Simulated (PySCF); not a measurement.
**Unknowns**

[PySCF 2.14.0 with density-fitted response routines: NMR shieldings at PBE0/pcSseg-1/GIAO; GFN2-xTB geometry; fast rotation and ring inversion assumed for equivalent nuclei; one computed conformer; isolated molecule; non-relativistic]

References, each an isolated molecule treated in the same way: TMS for $^{1}$H and $^{13}$C. Where no couplings were computed, multiplicities follow the n + 1 count of equivalent neighbours, and m marks all less simple cases (inequivalent or close neighbours, rings, F or P nearby). Shifts are as computed. Against solution values, carbons near 30 ppm lie about +3 ppm off and those near 130 ppm about +5 ppm. Of 1211 compounds with measured shifts, 218 miss one by over three times the rms of a fit or turn the order of signals round; such compounds aren't used in these exercises. OH and NH positions are gas-phase values without hydrogen bonding to other molecules.

Question: C$_{3}$H$_{7}$NO$_{2}$Si. $^{1}$H NMR (300 MHz, computed): δ 7.87 (d, 1H), 6.97 (d, 1H), 5.16 (s, 2H), 4.01 (m, 1H), 4.00 (m, 1H), 0.92 (br s, 1H). $^{13}$C{$^{1}$H} NMR (computed): δ 169.1, 153.9, 80.4. Give a structure.

Answer: SMILES C=NC(=C)O[SiH2]O. Rings plus π bonds: 2 (no ring in the answer). 3 carbon signals for 3 carbons: no two carbons are equivalent. Carbon types of the structure: 1 × C, 2 × CH2, leaving 3 H on heteroatoms. δC 169.1: alkene carbon bearing oxygen; an sp2 carbon further deshielded by the attached heteroatom. δC 153.9: C=N carbon. δC 80.4: β carbon of an enol-ether or enamine type C=C; the O or N lone pair pushes π density onto this β carbon and shields it. δH 0.92: hydrogen on an oxygen bonded to Si; exchangeable; this is the value without hydrogen bonding to other molecules.

The shifts were computed for this structure.

Question: C$_{6}$H$_{10}$N$_{2}$. $^{1}$H NMR (300 MHz, computed): δ 8.04 (br s, 1H), 7.07 (m, 1H), 6.90 (m, 1H), 3.28 (sept, 1H), 1.23 (d, 6H). $^{13}$C{$^{1}$H} NMR (computed): δ 154.5, 133.6, 118.4, 33.7, 25.5. What is it?

Answer: SMILES N1=C(C(C)C)NC=C1. The formula gives 3 degrees of unsaturation (1 ring in the answer). 5 carbon signals for 6 carbons: some carbons are equivalent by symmetry or fast rotation. Carbon types of the structure: 1 × C, 3 × CH, 2 × CH3, leaving 1 H on heteroatoms. δC 154.5: substituted aromatic carbon next to a ring nitrogen. δC 133.6, 118.4: aromatic CH next to a ring nitrogen. δC 33.7: sp3 CH on an aromatic ring; a saturated carbon with 3 carbon neighbours and no heteroatom attached. δH 3.28: hydrogen on an sp3 CH on an aromatic ring; benzylic-type position, deshielded by the ring.

This is the structure that produced the data.

Of two timed runs behind this (PBE0/pcSseg-1 NMR shielding; inputs of 14 to 18 atoms), the shorter took 21 s of wall time and the longer 28 s, on one thread of Arm Neoverse V1 (where recorded). Some hosts were shared with other jobs, which can slow a run.
